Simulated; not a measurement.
The numbers below are computed, except where a source is named.
All-electron atom: the astatine ion At7+ in [Xe] 4f14 5d9 6d1 (not the ground configuration).

Code: a radial shooting solver on a logarithmic mesh with Libxc functionals. Model: scalar-relativistic Kohn-Sham, RPBE, spin-polarised, spherical densities, finite nucleus; open shells are filled with parallel spins first (spin-orbit coupling, left out, can overturn this in heavy ions); Fermi nuclear charge, rms radius 5.5391 fm.

Energy parts (hartree):
| part | energy |
|---|---|
| total | -22846.8034 |
| kinetic | 26084.1812 |
| electron-nucleus | -56956.3118 |
| Hartree | 8433.7494 |
| exchange-correlation | -408.4222 |

Orbitals (lengths in bohr, moments of r in powers of bohr; r(max) is where P^2 peaks):
| orbital | occ. | eigenvalue (hartree) | <r^4> | r(max) |
|---|---|---|---|---|
| 1s up | 1 | -3526.408 | 2.954e-07 | 0.009302 |
| 1s down | 1 | -3526.408 | 2.954e-07 | 0.009302 |
| 2s up | 1 | -642.3093 | 0.00004197 | 0.05433 |
| 2s down | 1 | -642.3029 | 0.00004197 | 0.05433 |
| 2p up | 3 | -547.0229 | 0.00003569 | 0.04556 |
| 2p down | 3 | -547.0175 | 0.00003569 | 0.04556 |
| 3s up | 1 | -159.4172 | 0.001495 | 0.1533 |
| 3s down | 1 | -159.4146 | 0.001495 | 0.1533 |
| 3p up | 3 | -132.3682 | 0.001698 | 0.1542 |
| 3p down | 3 | -132.3653 | 0.001697 | 0.1542 |
| 3d up | 5 | -105.9928 | 0.001304 | 0.1257 |
| 3d down | 5 | -105.9880 | 0.001304 | 0.1257 |
| 4s up | 1 | -40.25973 | 0.03180 | 0.3434 |
| 4s down | 1 | -40.25382 | 0.03180 | 0.3434 |
| 4p up | 3 | -31.39448 | 0.04300 | 0.3635 |
| 4p down | 3 | -31.38904 | 0.04298 | 0.3635 |
| 4d up | 5 | -21.50775 | 0.05635 | 0.3683 |
| 4d down | 5 | -21.50133 | 0.05629 | 0.3683 |
| 4f up | 7 | -10.69180 | 0.07986 | 0.3274 |
| 4f down | 7 | -10.68410 | 0.07954 | 0.3274 |
| 5s up | 1 | -10.33913 | 0.6695 | 0.7352 |
| 5s down | 1 | -10.30722 | 0.6673 | 0.7347 |
| 5p up | 3 | -7.75696 | 1.105 | 0.8169 |
| 5p down | 3 | -7.71999 | 1.102 | 0.8163 |
| 5d up | 5 | -4.83134 | 2.493 | 0.9497 |
| 5d down | 4 | -4.79054 | 2.493 | 0.9491 |
| 5f up | 0 | -2.30275 | 15.57 | 1.371 |
| 5f down | 0 | -2.26179 | 15.11 | 1.371 |
| 6s up | 0 | -3.64431 | 13.15 | 1.573 |
| 6s down | 0 | -3.60735 | 13.08 | 1.573 |
| 6p up | 0 | -2.93023 | 23.45 | 1.821 |
| 6p down | 0 | -2.89347 | 22.86 | 1.828 |
| 6d up | 1 | -2.10827 | 56.89 | 2.297 |
| 6d down | 0 | -2.05937 | 53.11 | 2.265 |
| 7d up | 0 | -1.24318 | 452.3 | 4.199 |

The highest occupied level is 6d up at -57.369 eV. The configuration is held as typed, so some empty levels lie below it. Summed over all electrons, <r^2> = 31.30 bohr^2, which gives a Langevin (diamagnetic) susceptibility term of -24.8 x 10^-6 cm^3/mol. The spin density at the nucleus is -10.65 e/bohr^3 (1s -0.22, 2s -2.45, 3s 0.08, 4s 2.68, 5s -10.74). Spin moment in Bohr magnetons: 2. The density falls to 0.001 e/bohr^3 at r = 3.52 bohr.

The calculation behind this took 0.69 s of wall time on one thread (processor not recorded).
